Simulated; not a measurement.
An input meant for Si₃Se₄⁺ (charge 1, doublet; scaled by 1.25).

```yaml
crystal:
  periodic: [false, false, false]
  atoms:
    - {symbol: Si, position_ang: [1.390009, 5.825745, 1.066966]}
    - {symbol: Si, position_ang: [0.792902, -2.776022, -2.682014]}
    - {symbol: Si, position_ang: [-1.456068, -0.445621, 3.742854]}
    - {symbol: Se, position_ang: [3.612614, 0.204799, 1.242997]}
    - {symbol: Se, position_ang: [-3.937268, -3.323281, -0.273315]}
    - {symbol: Se, position_ang: [-3.133778, 4.806432, 3.841070]}
    - {symbol: Se, position_ang: [2.731588, -4.292028, -6.938534]}
basis:
  gaussian: {orbitals: def2-SVP, final_grid: {core_spheres: 20, valence_spheres: 16, degree: 47}}
total_charge: 1
magnetization: {spin_polarized: true, initial_magnetization: 1}
hamiltonian: {xc: {name: LC-wPBE}}
scf: {lower_state_search: off}
output: {forces: true}
```

```sh
$ dft run in.yaml --threads 4 --pin off --events-out ev --progress --plain --max-ram 6963MiB
```

It prints (some lines left out):

```
Functional definition: LC-wPBE
1972 factors; their error is unknown
610 factors; integrals over basis functions are off by at most 1.0e-5 eV
mean field evaluation 1: about -284852.7099 eV, gradient 4.6e1 eV
mean field evaluation 2: about -284330.8626 eV, gradient 1.4e2 eV
mean field evaluation 4: about -284746.0632 eV, gradient 6.8e1 eV
mean field evaluation 8: about -284903.7023 eV, gradient 1.1e1 eV
mean field evaluation 16: about -284921.2700 eV, gradient 1.4e0 eV
mean field evaluation 32: about -284921.3607 eV, gradient 6.1e-2 eV
mean field -284921.36361476 eV, -10470.6669862059 hartree, gradient 9.0e-6 eV, S^2 6.783624; 0 other end points of the search recorded, 0 dependent functions left out
reference -284921.36361478 eV, -10470.6669862065 hartree; 89, 88 occupied and 93, 94 virtual orbitals, 1972 factors
Total energy: -284921.36361478 eV, -10470.6669862065 hartree
Atom 0 at     1.390009     5.825745     1.066966 Å, force    -0.010000    -0.008929     0.007148 eV/Å
Atom 1 at     0.792902    -2.776022    -2.682014 Å, force     0.010549    -0.026932    -0.056900 eV/Å
Atom 2 at    -1.456068    -0.445621     3.742854 Å, force    -0.000907     0.007926    -0.024749 eV/Å
Atom 3 at     3.612614     0.204799     1.242997 Å, force    -0.042020    -0.029208    -0.040149 eV/Å
Atom 4 at    -3.937268    -3.323281    -0.273315 Å, force     0.095784     0.019049    -0.033861 eV/Å
Atom 5 at    -3.133778     4.806432     3.841070 Å, force     0.018652    -0.018181    -0.009557 eV/Å
Atom 6 at     2.731588    -4.292028    -6.938534 Å, force    -0.072059     0.056273     0.158067 eV/Å
Dipole moment:     0.868958    -2.421424    -2.421752 e Å
Checks for a lower state left out: stability, starts, cluster_reference, orbital_swaps, neighbouring_geometries, increment
```

In this input the coordinates are in bohr but typed as ångström. The run converged. The result belongs to that input, not to the species as meant.

LC-ωPBE has ω = 0.4 bohr⁻¹. The charge 1 doublet is spin-contaminated (final ⟨S²⟩ up to 6.78, 0.75 for a pure state).

Time and hardware: the run behind this (7 atoms in its input) took 38 s (wall time) on 4 threads of AMD EPYC 9B45. The host was shared with other jobs. The program was a development build.
